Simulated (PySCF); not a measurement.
# A survey of $^{19}$F NMR shifts

[PySCF 2.14: GIAO PBE0/pcSseg-1 shieldings; geometry: GFN2-xTB; a single conformation; non-relativistic; one averaged value for each set of equivalent atoms; in vacuum]

Shieldings were converted by a linear fit to measured shifts: $^{19}$F: δ = 146.13 − 0.903σ +14.6 on sp3 carbon (rms 6.0 ppm, 223 shifts, 7.0 ppm with the 5 outliers that the fit left out vs CFCl3, solution or neat liquid). A few per cent of atoms miss by over 2 rms, more outside the fitted compound classes.

Q: Give the $^{19}$F shifts of `FC1=C(C(F)(F)F)C/1=C/Cl`, `CO[Si](C)(CF)OC`, `C[C@@H]1C[Si@@H](CF)N1`, `CSc1nnc(F)o1`.

A: 
```
                                                         compound                           environment  δ (ppm)
[F:1][C:2]1=[C:3]([C:4]([F:5])([F:6])[F:7])[C:8]/1=[CH:9]/[Cl:10]  F5/6/7: fluorine of a CF3 group (×3)    -58.0
[F:1][C:2]1=[C:3]([C:4]([F:5])([F:6])[F:7])[C:8]/1=[CH:9]/[Cl:10]                  F1: vinylic fluorine   -104.5
                                                  CO[Si](C)(CF)OC             fluorine on an sp3 carbon   -280.3
                                           C[C@@H]1C[Si@@H](CF)N1             fluorine on an sp3 carbon   -273.8
                                                     CSc1nnc(F)o1                         aryl fluorine   -117.5
```

Cost: 4 timed runs behind this (PBE0/pcSseg-1 NMR shielding; inputs of 11 to 19 atoms) took 18 s to 2.2 min of wall time each, on one thread of various Arm Neoverse and Intel Xeon processors (where recorded). Some hosts were shared with other jobs.
